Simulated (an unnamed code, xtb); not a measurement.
Ranking isomers of C4H10Te

7 gas-phase structures of C4H10Te, found in a search over its isomers (lower ones may exist). Each was relaxed with GFN2-xTB; where two conformers were screened, the lower at r2SCAN-D4/def2-SVP is listed:

A. `CCCC[TeH]`, a singlet
B. `CCC[Te]C`, a singlet
C. `CC[C@H](C)[TeH]`, a singlet
D. `CC(C)(C)[TeH]`, a singlet
E. `CC[Te]CC`, a singlet
F. `CC(C)C[TeH]`, a singlet
G. `C[Te]C(C)C`, a singlet

Q: Make a reasoned guess at their ranking by r2SCAN-D4/def2-SVP single-point energy.

A: Calculated order at r2SCAN-D4/def2-SVP: D (0.0), F (1.1), C (2.0), A (2.3), G (2.6), B (3.2), E (3.5) kcal/mol. Less than 1 kcal/mol parts F and C; C and A; A and G; G and B; B and E, so the order within those pairs means little.

Energies above the lowest of each column, in kcal/mol; the last columns are at PBE-D3(BJ)/def2-SVP geometries and were run for some of them only (a dash: not run or not comparable):

```json
{"structure": "D", "GFN2-xTB": "0.0", "HF/STO-3G": "6.8", "r2SCAN-D4/def2-SVP": "0.0", "PBE-D3(BJ)/def2-SVP": "0.0", "CCSD(T)/def2-SVP + ΔMP2/def2-TZVPP": "0.0"}
{"structure": "F", "GFN2-xTB": "0.9", "HF/STO-3G": "4.2", "r2SCAN-D4/def2-SVP": "1.1", "PBE-D3(BJ)/def2-SVP": "0.3", "CCSD(T)/def2-SVP + ΔMP2/def2-TZVPP": "1.4"}
{"structure": "C", "GFN2-xTB": "2.3", "HF/STO-3G": "6.3", "r2SCAN-D4/def2-SVP": "2.0", "PBE-D3(BJ)/def2-SVP": "1.2", "CCSD(T)/def2-SVP + ΔMP2/def2-TZVPP": "2.7"}
{"structure": "A", "GFN2-xTB": "3.0", "HF/STO-3G": "2.8", "r2SCAN-D4/def2-SVP": "2.3", "PBE-D3(BJ)/def2-SVP": "1.7", "CCSD(T)/def2-SVP + ΔMP2/def2-TZVPP": "–"}
{"structure": "G", "GFN2-xTB": "9.6", "HF/STO-3G": "1.7", "r2SCAN-D4/def2-SVP": "2.6", "PBE-D3(BJ)/def2-SVP": "–", "CCSD(T)/def2-SVP + ΔMP2/def2-TZVPP": "–"}
{"structure": "B", "GFN2-xTB": "9.9", "HF/STO-3G": "0.0", "r2SCAN-D4/def2-SVP": "3.2", "PBE-D3(BJ)/def2-SVP": "–", "CCSD(T)/def2-SVP + ΔMP2/def2-TZVPP": "–"}
{"structure": "E", "GFN2-xTB": "11.1", "HF/STO-3G": "1.6", "r2SCAN-D4/def2-SVP": "3.5", "PBE-D3(BJ)/def2-SVP": "–", "CCSD(T)/def2-SVP + ΔMP2/def2-TZVPP": "–"}
```

CCSD(T)/def2-SVP + ΔMP2/def2-TZVPP puts D lowest of those it was run on; HF/STO-3G picks B. Flexible structures stand in one conformer each, not always the lowest. Frequencies (PBE-D3(BJ)/def2-SVP) were run for C, D, F alone. Atoms past krypton carry core potentials in the def2 sets, without spin–orbit terms. ΔMP2 is the change of the MP2 energy from the smaller to the larger basis.

Over these structures GFN2-xTB departs from r2SCAN-D4/def2-SVP by 3.4 kcal/mol on average once a common shift is removed. The r2SCAN-D4/def2-SVP energy: about 5.1 s on a shared host (unnamed code).

Hardware for the timed runs behind this: 2 threads of Arm Neoverse N1. The machines were shared, and the unnamed code was a development build.
